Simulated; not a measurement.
## Molecular dynamics of FGeH3

Input file:

```yaml
crystal:
  periodic: [false, false, false]
  atoms:
    - { symbol: Ge, position_ang: [-0.8793, -0.5876, -0.2814] }
    - { symbol: H, position_ang: [0.6213, -0.0931, 0.2571] }
    - { symbol: F, position_ang: [1.2919, -0.2269, -0.7316] }
    - { symbol: H, position_ang: [-1.0763, 1.0211, -0.4718] }
    - { symbol: H, position_ang: [0.0424, -0.1135, 1.2277] }
magnetization:
  spin_polarized: true
basis:
  gaussian: { orbitals: def2-SVP }
hamiltonian:
  xc: pbe0
md:
  timestep: 0.5
  n_steps: 150
  ensemble: nve
  temperature: 100.0
  initial_velocities: maxwell_boltzmann
  seed: 556293
```

Launched with:

```bash
$ dft run input.yaml --threads 1 --pin off --max-ram 2048MiB --backend cpu --events-out ev --progress --plain --runs-dir out
```

It starts from a rough guess of a transition structure, not a stationary point.

Output, in part (one step line in 3, the closing report, with atoms numbered from 0):

```
md step     0: t =     0.00 fs  T =   100.0 K  F+E_penalty+E_count = -59262.48603307 eV  E_kin = 0.038778 eV  conserved = -59262.44725507 eV  (27 SCF iters)
md step     3: t =     1.50 fs  T =   293.1 K  F+E_penalty+E_count = -59262.56149891 eV  E_kin = 0.113660 eV  conserved = -59262.44783913 eV  (33 SCF iters)
md step     6: t =     3.00 fs  T =   925.5 K  F+E_penalty+E_count = -59262.80818184 eV  E_kin = 0.358875 eV  conserved = -59262.44930702 eV  (28 SCF iters)
md step     9: t =     4.50 fs  T =  1510.3 K  F+E_penalty+E_count = -59263.03542059 eV  E_kin = 0.585682 eV  conserved = -59262.44973887 eV  (28 SCF iters)
md step    12: t =     6.00 fs  T =  1862.5 K  F+E_penalty+E_count = -59263.17143386 eV  E_kin = 0.722242 eV  conserved = -59262.44919166 eV  (28 SCF iters)
md step    15: t =     7.50 fs  T =  2091.6 K  F+E_penalty+E_count = -59263.26109516 eV  E_kin = 0.811086 eV  conserved = -59262.45000934 eV  (28 SCF iters)
md step    18: t =     9.00 fs  T =  1987.6 K  F+E_penalty+E_count = -59263.22041370 eV  E_kin = 0.770761 eV  conserved = -59262.44965306 eV  (27 SCF iters)
md step    21: t =    10.50 fs  T =  1824.8 K  F+E_penalty+E_count = -59263.15527043 eV  E_kin = 0.707639 eV  conserved = -59262.44763125 eV  (28 SCF iters)
md step    24: t =    12.00 fs  T =  1884.5 K  F+E_penalty+E_count = -59263.18203244 eV  E_kin = 0.730781 eV  conserved = -59262.45125132 eV  (29 SCF iters)
md step    27: t =    13.50 fs  T =  1500.6 K  F+E_penalty+E_count = -59263.03019595 eV  E_kin = 0.581915 eV  conserved = -59262.44828093 eV  (28 SCF iters)
md step    30: t =    15.00 fs  T =  1470.7 K  F+E_penalty+E_count = -59263.01844562 eV  E_kin = 0.570318 eV  conserved = -59262.44812735 eV  (29 SCF iters)
md step    33: t =    16.50 fs  T =  1832.4 K  F+E_penalty+E_count = -59263.16212504 eV  E_kin = 0.710571 eV  conserved = -59262.45155405 eV  (28 SCF iters)
md step    36: t =    18.00 fs  T =  1651.0 K  F+E_penalty+E_count = -59263.08842689 eV  E_kin = 0.640217 eV  conserved = -59262.44820967 eV  (29 SCF iters)
md step    39: t =    19.50 fs  T =  1666.4 K  F+E_penalty+E_count = -59263.09576742 eV  E_kin = 0.646201 eV  conserved = -59262.44956656 eV  (28 SCF iters)
md step    42: t =    21.00 fs  T =  1685.5 K  F+E_penalty+E_count = -59263.10401778 eV  E_kin = 0.653595 eV  conserved = -59262.45042263 eV  (28 SCF iters)
md step    45: t =    22.50 fs  T =  1393.0 K  F+E_penalty+E_count = -59262.98777631 eV  E_kin = 0.540176 eV  conserved = -59262.44759999 eV  (27 SCF iters)
md step    48: t =    24.00 fs  T =  1596.3 K  F+E_penalty+E_count = -59263.06812763 eV  E_kin = 0.619016 eV  conserved = -59262.44911144 eV  (26 SCF iters)
md step    51: t =    25.50 fs  T =  1791.4 K  F+E_penalty+E_count = -59263.14672782 eV  E_kin = 0.694667 eV  conserved = -59262.45206068 eV  (26 SCF iters)
md step    54: t =    27.00 fs  T =  1437.7 K  F+E_penalty+E_count = -59263.00363966 eV  E_kin = 0.557500 eV  conserved = -59262.44613976 eV  (26 SCF iters)
md step    57: t =    28.50 fs  T =  1622.7 K  F+E_penalty+E_count = -59263.08102373 eV  E_kin = 0.629251 eV  conserved = -59262.45177243 eV  (26 SCF iters)
md step    60: t =    30.00 fs  T =  1339.3 K  F+E_penalty+E_count = -59262.96820222 eV  E_kin = 0.519343 eV  conserved = -59262.44885913 eV  (26 SCF iters)
md step    63: t =    31.50 fs  T =  1104.9 K  F+E_penalty+E_count = -59262.87595898 eV  E_kin = 0.428452 eV  conserved = -59262.44750735 eV  (26 SCF iters)
md step    66: t =    33.00 fs  T =  1361.6 K  F+E_penalty+E_count = -59262.97855969 eV  E_kin = 0.528006 eV  conserved = -59262.45055407 eV  (28 SCF iters)
md step    69: t =    34.50 fs  T =  1244.8 K  F+E_penalty+E_count = -59262.93230396 eV  E_kin = 0.482694 eV  conserved = -59262.44961041 eV  (33 SCF iters)
md step    72: t =    36.00 fs  T =  1157.8 K  F+E_penalty+E_count = -59262.89707684 eV  E_kin = 0.448964 eV  conserved = -59262.44811270 eV  (28 SCF iters)
md step    75: t =    37.50 fs  T =  1350.3 K  F+E_penalty+E_count = -59262.97487721 eV  E_kin = 0.523604 eV  conserved = -59262.45127317 eV  (28 SCF iters)
md step    78: t =    39.00 fs  T =  1057.9 K  F+E_penalty+E_count = -59262.85795080 eV  E_kin = 0.410228 eV  conserved = -59262.44772265 eV  (28 SCF iters)
md step    81: t =    40.50 fs  T =  1213.4 K  F+E_penalty+E_count = -59262.91883482 eV  E_kin = 0.470543 eV  conserved = -59262.44829216 eV  (28 SCF iters)
md step    84: t =    42.00 fs  T =  1630.7 K  F+E_penalty+E_count = -59263.08416121 eV  E_kin = 0.632366 eV  conserved = -59262.45179507 eV  (29 SCF iters)
md step    87: t =    43.50 fs  T =  1490.7 K  F+E_penalty+E_count = -59263.02487071 eV  E_kin = 0.578063 eV  conserved = -59262.44680768 eV  (28 SCF iters)
md step    90: t =    45.00 fs  T =  1719.6 K  F+E_penalty+E_count = -59263.11807567 eV  E_kin = 0.666820 eV  conserved = -59262.45125563 eV  (28 SCF iters)
md step    93: t =    46.50 fs  T =  1595.2 K  F+E_penalty+E_count = -59263.06826441 eV  E_kin = 0.618583 eV  conserved = -59262.44968113 eV  (33 SCF iters)
md step    96: t =    48.00 fs  T =  1351.0 K  F+E_penalty+E_count = -59262.97140756 eV  E_kin = 0.523888 eV  conserved = -59262.44751968 eV  (28 SCF iters)
md step    99: t =    49.50 fs  T =  1683.6 K  F+E_penalty+E_count = -59263.10250038 eV  E_kin = 0.652858 eV  conserved = -59262.44964282 eV  (26 SCF iters)
md step   102: t =    51.00 fs  T =  1903.1 K  F+E_penalty+E_count = -59263.18943662 eV  E_kin = 0.737965 eV  conserved = -59262.45147120 eV  (26 SCF iters)
md step   105: t =    52.50 fs  T =  1656.4 K  F+E_penalty+E_count = -59263.08912289 eV  E_kin = 0.642336 eV  conserved = -59262.44678733 eV  (27 SCF iters)
md step   108: t =    54.00 fs  T =  1755.7 K  F+E_penalty+E_count = -59263.13215363 eV  E_kin = 0.680829 eV  conserved = -59262.45132432 eV  (27 SCF iters)
md step   111: t =    55.50 fs  T =  1404.0 K  F+E_penalty+E_count = -59262.99315791 eV  E_kin = 0.544448 eV  conserved = -59262.44871024 eV  (27 SCF iters)
md step   114: t =    57.00 fs  T =  1154.0 K  F+E_penalty+E_count = -59262.89532414 eV  E_kin = 0.447508 eV  conserved = -59262.44781641 eV  (28 SCF iters)
md step   117: t =    58.50 fs  T =  1339.6 K  F+E_penalty+E_count = -59262.96906259 eV  E_kin = 0.519455 eV  conserved = -59262.44960733 eV  (27 SCF iters)
md step   120: t =    60.00 fs  T =  1350.9 K  F+E_penalty+E_count = -59262.97534258 eV  E_kin = 0.523851 eV  conserved = -59262.45149207 eV  (27 SCF iters)
md step   123: t =    61.50 fs  T =   907.0 K  F+E_penalty+E_count = -59262.79821686 eV  E_kin = 0.351703 eV  conserved = -59262.44651398 eV  (28 SCF iters)
md step   126: t =    63.00 fs  T =  1039.6 K  F+E_penalty+E_count = -59262.85384911 eV  E_kin = 0.403117 eV  conserved = -59262.45073225 eV  (27 SCF iters)
md step   129: t =    64.50 fs  T =   952.7 K  F+E_penalty+E_count = -59262.81848470 eV  E_kin = 0.369456 eV  conserved = -59262.44902892 eV  (32 SCF iters)
md step   132: t =    66.00 fs  T =   840.4 K  F+E_penalty+E_count = -59262.77363934 eV  E_kin = 0.325873 eV  conserved = -59262.44776654 eV  (33 SCF iters)
md step   135: t =    67.50 fs  T =  1116.6 K  F+E_penalty+E_count = -59262.88206053 eV  E_kin = 0.432993 eV  conserved = -59262.44906785 eV  (28 SCF iters)
md step   138: t =    69.00 fs  T =  1343.2 K  F+E_penalty+E_count = -59262.97175071 eV  E_kin = 0.520857 eV  conserved = -59262.45089365 eV  (27 SCF iters)
md step   141: t =    70.50 fs  T =  1253.0 K  F+E_penalty+E_count = -59262.93258216 eV  E_kin = 0.485907 eV  conserved = -59262.44667467 eV  (27 SCF iters)
md step   144: t =    72.00 fs  T =  1635.4 K  F+E_penalty+E_count = -59263.08550287 eV  E_kin = 0.634158 eV  conserved = -59262.45134447 eV  (36 SCF iters)
md step   147: t =    73.50 fs  T =  1583.6 K  F+E_penalty+E_count = -59263.06344997 eV  E_kin = 0.614073 eV  conserved = -59262.44937732 eV  (27 SCF iters)
md step   150: t =    75.00 fs  T =  1446.9 K  F+E_penalty+E_count = -59263.00879433 eV  E_kin = 0.561078 eV  conserved = -59262.44771640 eV  (36 SCF iters)
Total energy: -59263.00881504 eV, -2177.8754040426 hartree
Atom 0 at    -1.009451    -0.607830    -0.269267 Å, force     0.527607     0.011070     0.540341 eV/Å
Atom 1 at     1.308192    -0.855917    -1.124461 Å, force     1.870709     2.600039     1.400582 eV/Å
Atom 2 at     1.830389    -0.088516    -0.705925 Å, force    -2.202127    -2.743455    -1.391386 eV/Å
Atom 3 at    -1.412411     0.875994    -0.548127 Å, force    -0.177135     0.303646    -0.142388 eV/Å
Atom 4 at    -1.079747    -0.356161     1.327472 Å, force    -0.019053    -0.171300    -0.407150 eV/Å
Dipole moment:    -0.226832    -0.238941    -0.139989 e Å
```

All steps were run. The conserved energy stayed within 0.97 meV per atom of its start (net change -0.092 meV per atom), so the integration is sound. The kinetic energy rose, since the run started high on the potential surface and went downhill. It ends in pieces (FH + GeH2), so much of that is their flight and rotation, not heat. A run of 0.075 ps of so small a system gives no equilibrium averages. The orbitals were unrestricted but ended closed-shell.

The planned step would form Ge1–H2, Ge1–F3 and break H2–F3. These pairs go: Ge1–H2 1.67 → 2.48 Å, Ge1–F3 2.25 → 2.92 Å, H2–F3 1.20 → 1.02 Å. In the last frame they stand as before the step (other bonds may differ from the relaxed reactants and products). It ends as FH + GeH2. Pairs count as bonded within 1.25 times the sum of covalent radii (0.12 Å more for H–H).

Last frame:

```xyz
5
Properties=species:S:1:pos:R:3
Ge -1.010 -0.608 -0.269
H 1.308 -0.856 -1.125
F 1.830 -0.088 -0.706
H -1.412 0.876 -0.548
H -1.080 -0.356 1.327
```

Run time: 6 min on 1 thread of Intel(R) Xeon(R) Platinum 8259CL CPU @ 2.50GHz (Skylake/Cascade Lake) (shared host), peak memory 0.16 GiB.
